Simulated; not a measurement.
Kinetic energies: the exact non-interacting value of the Kohn-Sham orbitals and orbital-free approximations, in hartree. Species: Be [He] 2s2; Re [Xe] 4f14 5d5 6s2; In+ [Kr] 4d10 5s2. Method: non-relativistic Kohn-Sham, PBE, spin-polarised, spherical densities, point nucleus; computed with a radial shooting solver on a logarithmic mesh with Libxc functionals. Every spin shell is full or empty, so the densities are truly spherical. Functionals are evaluated on that one density, not self-consistently.

| functional | Be | Re | In+ |
|---|---|---|---|
| exact | 14.5583 | 15784.2 | 5739.59 |
| Thomas-Fermi | 13.071 | 15035 | 5434.4 |
| TF + vW | 26.690 | 20750 | 7835.5 |
| TF + vW/9 | 14.584 | 15670 | 5701.2 |
| TF + vW/5 | 15.795 | 16178 | 5914.7 |
| LC94 | 14.578 | 15782 | 5744.1 |
| APBEK | 14.579 | 15787 | 5747.2 |
| revAPBEK | 14.699 | 15809 | 5757.6 |
| Perdew 92 | 14.587 | 15671 | 5701.8 |
| Thakkar | 14.613 | 15659 | 5707.8 |
| Pearson | 13.953 | 15644 | 5687.1 |
| PG1 | 21.392 | 17788 | 6612.2 |
| DePristo-Kress | 14.363 | 15749 | 5734.9 |
| Ernzerhof | 14.891 | 15704 | 5717.4 |

Time and hardware: 3 timed runs behind this needed 0.14 to 0.43 s of wall time each, on one thread (processor not recorded).
